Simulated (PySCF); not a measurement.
Th(51+): ionisation energy

Th(51+) [Kr] 4d3 [4d3/2^3, M_J = 3/2] → Th(52+) [Kr] 4d2 [4d3/2^2, M_J = 2], as a difference of total energies. All numbers are calculated (PySCF 2.14, the two-component X2C-1e Hamiltonian, in an even-tempered Gaussian basis (16 s from 7.7 bohr⁻², ratio 2.8; 14 p from 10 bohr⁻², ratio 2.8; 9 d from 10 bohr⁻², ratio 2.8; 3 f from 37 bohr⁻², ratio 3)). Correlated levels: [Ar] 3d10 frozen; the 90 highest virtual spinors dropped. "Screened" scales the spin-orbit matrix elements by Boettger's factors to mimic the two-electron term; Breit and QED terms are absent.

```tsv
method	ionisation energy (eV)
GHF (spin-free)	2912.2
GMP2 (spin-free)	2912.0
GHF (screened spin-orbit)	2937.0
GMP2 (screened spin-orbit)	2937.4
```

Breit and QED terms and the two-electron picture change are absent.

The spin-free rows relax to the high-spin LS determinant and lack the spin-orbit shift.

The labels give the starting determinants; with spin-orbit coupling the two ends relaxed to ⟨J²⟩ = 3.76, ⟨L²⟩ = 7.65, ⟨S²⟩ = 2.19 and ⟨J²⟩ = 6.00, ⟨L²⟩ = 10.20, ⟨S²⟩ = 1.67.

For comparison: 2935 ± 4 eV (theoretical estimate listed by NIST; NIST Atomic Spectra Database, ionization energies).
